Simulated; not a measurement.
CH5AlN, SMILES `[CH3][Al-][NH2]` (charge -1, multiplicity 3).

Cartesian coordinates (Å):
SMILES: [CH3][Al-][NH2]
```xyz
8

C     -1.4798     0.0651    -0.0786
Al     0.3062    -0.7705    -0.5225
N      1.8229     0.0494     0.1891
H     -2.2933    -0.4975    -0.5493
H     -1.6562     0.0698     1.0035
H     -1.5332     1.0991    -0.4394
H      2.4726     0.4647    -0.4648
H      2.3607    -0.4800     0.8619
```
Charge -1, spin multiplicity 3.

Question: Give the CASSCF energy and the corrected energy for the program with frozen-core SC-NEVPT2@CASSCF(2e,2o)/aug-cc-pVTZ // PBE0-D3(BJ)/def2-TZVPD.

Answer: 
A triplet with two electrons in two active orbitals is a single configuration, so the natural occupations are 1.00, 1.00 by construction and CASSCF is the same as ROHF here. The CASSCF energy comes out as -337.1783 Ha and the corrected energy is -337.6578 Ha.
